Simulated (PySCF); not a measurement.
All of these have the formula C4H8FNSi2. The calculation used TDDFT CAM-B3LYP/def2-SVPD, vertical, gas phase, core orbitals frozen in the response in PySCF. Geometries: GFN2-xTB; one conformer of each isolated species. Triplets are in the Tamm–Dancoff approximation. 'Strongest' means the level of largest summed f among the lowest 8 singlets; it needn't be the same kind of state in each.

Question: Rank by computed lowest singlet excitation energy, lowest first.
A. `N[Si@@H]1C=C[SiH2]C=C1F`
B. `C[Si@H]([SiH3])/C(C#N)=C\F`
C. `C#C/C=C/N([SiH3])[SiH2]F`
D. `N#C/C([SiH3])=C(/[SiH3])CF`
E. `[SiH2]1[SiH2][C@](CC1)(C#N)F`

Answer: C (5.20 eV), D (5.51 eV), A (5.85 eV), B (5.98 eV), E (6.36 eV).

| SMILES | S1 (eV) | LUMO (eV) | α (au) | strongest (eV) | HOMO (eV) | gap (eV) | S1 mainly |
| --- | --- | --- | --- | --- | --- | --- | --- |
| C#C/C=C/N([SiH3])[SiH2]F | 5.20 | 0.43 | 109.6 | 5.20 | -7.49 | 7.92 | H→L (93%) |
| N#C/C([SiH3])=C(/[SiH3])CF | 5.51 | -1.17 | 106.4 | 5.52 | -9.38 | 8.21 | H-1→L (89%) |
| N[Si@@H]1C=C[SiH2]C=C1F | 5.85 | 0.24 | 102.2 | 7.04 | -8.98 | 9.22 | H→L (49%) |
| C[Si@H]([SiH3])/C(C#N)=C\F | 5.98 | -0.59 | 107.6 | 5.98 | -9.27 | 8.68 | H→L (64%) |
| N#C[C@@]1(F)CC[SiH2][SiH2]1 | 6.36 | 0.17 | 102.6 | 7.91 | -9.54 | 9.71 | H→L+1 (50%) |

H and L stand for HOMO and LUMO.

- `C#C/C=C/N([SiH3])[SiH2]F`: Löwdin shares by element: HOMO carbon 55% or more, nitrogen 20% (atoms not listed hold the other 26%); LUMO carbon 68% (atoms not listed hold the other 32%).
- `N#C/C([SiH3])=C(/[SiH3])CF`: Löwdin shares by element: HOMO carbon 59% or more, nitrogen 16% (atoms not listed hold the other 26%); LUMO carbon 61% or more, nitrogen 12% (atoms not listed hold the other 26%).
- `N[Si@@H]1C=C[SiH2]C=C1F`: Löwdin shares by element: HOMO nitrogen 57%, hydrogen 14% or more, silicon 13% or more (atoms not listed hold the other 16%); LUMO carbon 49% or more, silicon 18% (atoms not listed hold the other 33%).
- `C[Si@H]([SiH3])/C(C#N)=C\F`: Löwdin shares by element: HOMO carbon 39% or more, nitrogen 14%, silicon 10% or more (atoms not listed hold the other 37%); LUMO carbon 65% or more, nitrogen 12% (atoms not listed hold the other 23%).
- `N#C[C@@]1(F)CC[SiH2][SiH2]1`: Löwdin shares by element: HOMO silicon 42%, carbon 14% or more, nitrogen 11% (atoms not listed hold the other 34%); LUMO silicon 46%, carbon 15% or more (atoms not listed hold the other 39%).

Timing: 5 timed runs behind this (TDDFT CAM-B3LYP/def2-SVPD; inputs of 16 atoms) needed 72 s to 3.1 min of wall time each (median 2.3 min), on one thread of various AMD EPYC, Arm Neoverse and Intel Xeon processors. The hosts were shared with other jobs, which can slow a run.
